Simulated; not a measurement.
Task: The mean radii <r> (bohr) of the occupied orbitals of an atom or ion are listed with their occupations. Method: scalar-relativistic Kohn-Sham, r2SCAN, spin-polarised, spherical densities, finite nucleus; meta-GGA in the generalised Kohn-Sham scheme; Fermi nuclear charge, rms radius of each element as measured or else 0.836 A^(1/3) + 0.57 fm; computed with a radial shooting solver on a logarithmic mesh with Libxc functionals.

orbital  occ.       <r>
1s up       1  0.009467
1s down     1  0.009467
2s down     1   0.03978
2s up       1   0.03978
2p up       3   0.04059
2p down     3   0.04059
3s up       1    0.1041
3s down     1    0.1041
3p up       3    0.1145
3p down     3    0.1145
3d up       5    0.1060
3d down     5    0.1060
4s up       1    0.2221
4s down     1    0.2221
4p up       3    0.2507
4p down     3    0.2507
4d up       5    0.2593
4d down     5    0.2593
4f up       7    0.2458
4f down     7    0.2458
5s up       1    0.4385
5s down     1    0.4385
5p up       3    0.5088
5p down     3    0.5088
5d up       5    0.5720
5d down     5    0.5719
6s up       1    0.8859
6s down     1    0.8862
5f up       7    0.6724
5f down     7    0.6724
6p up       3     1.109
6p down     3     1.109
6d up       5     1.554
6d down     5     1.532
7s up       1     2.205
7s down     1     2.130
7p up       2     3.502

Name the element and its charge. Open shells, if any, are filled with parallel spins first.

Result: Z = 114, flerovium, charge 0: Fl in [Rn] 5f14 6d10 7s2 7p2. The 1s radius gives Z: for a bare nucleus <r> = (2 gamma + 1)/(2Z) with gamma = sqrt(1 - (Z/c)^2), 0.009254 bohr for Z = 114, and screening makes it slightly larger (0.009467 here). The occupations add up to 114, and the charge is Z minus that.

The run behind this took 0.45 s on one thread of Arm Neoverse N1. The host was shared with other jobs, which can slow a run.
